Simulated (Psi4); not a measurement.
Input for Psi4:
```
memory 2 GB

molecule {
0 2
  C    -1.15352607    0.22703967    0.00118414
  C     0.25306895    0.32812931   -0.01895806
  O     1.01761989   -0.63034413    0.02023200
  H    -1.61606621   -0.74411792    0.05421038
  H    -1.77848140    1.10068084   -0.03531154
  H     0.65633126    1.35517621   -0.07411131
}

set basis 6-31g**
set reference uks

energy('pbe')
print_variables()
```

Question: What number of basis functions does PBE/6-31G** (Psi4) give?

Answer: 60

Question: What dipole moment does PBE/6-31G** give?

Answer: 2.65 D

Question: What total energy does PBE/6-31G** give?

Answer: -152.9880 Eh

Question: Give the nuclear repulsion energy, which depends on the geometry alone and not on the functional or basis.

Answer: 63.9534 Eh

The dipole moment and total energy belong to the state on which the SCF converged, which isn't shown to be the lowest.
